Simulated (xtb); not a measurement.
Species: H$_{2}$GeO, SMILES `[OH][GeH]` (charge 0, multiplicity 1).

Problem. Give a relaxed geometry from xtb with GFN2-xTB.

Solution. This is not unique; one that fits is the end point of this relaxation (other conformers can exist; outside a Z-matrix the atoms follow the SMILES, hydrogens last).
Z-matrix (Å, degrees):
```
O
H 1 0.9555
Ge 1 1.7644 2 121.74
H 3 1.6491 1 91.04 2 -179.96
```
